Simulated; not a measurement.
Reactions of `C[S][Ga]([F])[F]`.

Program: an electronic-structure code. Geometries: PBE0-D4/def2-TZVP. ΔE: electronic, gas phase. CCSD(T)/CBS adds triple-zeta CCSD(T) − MP2 to the extrapolated MP2 energy (def2 sets, frozen cores). This one scheme is used for every species, atoms too. DFT in def2-TZVPP. No spin–orbit coupling; open shells (•) take unrestricted orbitals. Spin–orbit coupling would lower the free atoms: a little for C, F, S; clearly for Ga. Bonds to Br, Ga, Ge are less sure, by a few kJ/mol each and by 10 to 20 or more in all where they break to atoms, as the def2 sets lack core-valence functions. Scalar relativity is left out up to krypton. One conformer a species, not always the lowest.

```tsv
reaction	B2PLYP (eV)	MP2/CBS(def2) (eV)	CCSD(T)/CBS(def2) (eV)
`C[S][Ga]([F])[F]` → `[CH2]` (triplet) + `[F][Ga]([F])[SH]`	4.26	4.51	4.36
`C[S][Ga]([F])[F]` + `[OH][Ga]([OH])[SH]` → `C[O][Ga]([OH])[SH]` + `[F][Ga]([F])[SH]`	0.44	0.55	0.49
`C[S][Ga]([F])[F]` + NH₃ → `[NH2][Ga]([F])[F]` + CH₃SH	0.46	0.48	0.47
`C[S][Ga]([F])[F]` + H–F → `[F][Ga]([F])[F]` + CH₃SH	0.16	0.34	0.31
`C[S][Ga]([F])[F]` + `C[O][GeH]([OH])[Cl]` → `[OH][Ga]([F])[F]` + `C[O][GeH]([Cl])[S]C`	0.26	0.20	0.25
`C[S][Ga]([F])[F]` + `C[NH][AlH][Cl]` → `C[N](C)[AlH][Cl]` + `[F][Ga]([F])[SH]`	0.14	0.16	0.15
`C[S][Ga]([F])[F]` + SiH₄ → `[F][Ga]([F])[SiH3]` + CH₃SH	0.51	0.58	0.51
`C[S][Ga]([F])[F]` + `N=C=O` → `O=C=[N][Ga]([F])[F]` + CH₃SH	0.19	0.22	0.22
`C[S][Ga]([F])[F]` + HBr → `[F][Ga]([F])[Br]` + CH₃SH	-0.32	-0.28	-0.27
`C[S][Ga]([F])[F]` → C• + 2 F• + Ga• + 3 H• + S•	28.95	30.40	29.45
```

Largest T1 diagnostic: 0.018, for `N=C=O`.

Wall-clock times of runs on species here (2 to 13 atoms): PBE0-D4/def2-TZVPP single point (21 runs), 0.15 to 6.5 s each on 2 to 4 threads, plus one NVIDIA H100 GPU for one of the runs; PBE0-D4/def2-TZVP vibrational analysis (18 runs), 1.2 s to 4.2 min each on 2 to 4 threads. They ran on various AMD EPYC, Arm Neoverse and Intel Xeon processors (where recorded). Some hosts and some GPUs were shared, so the times are rough. The program was a development build.
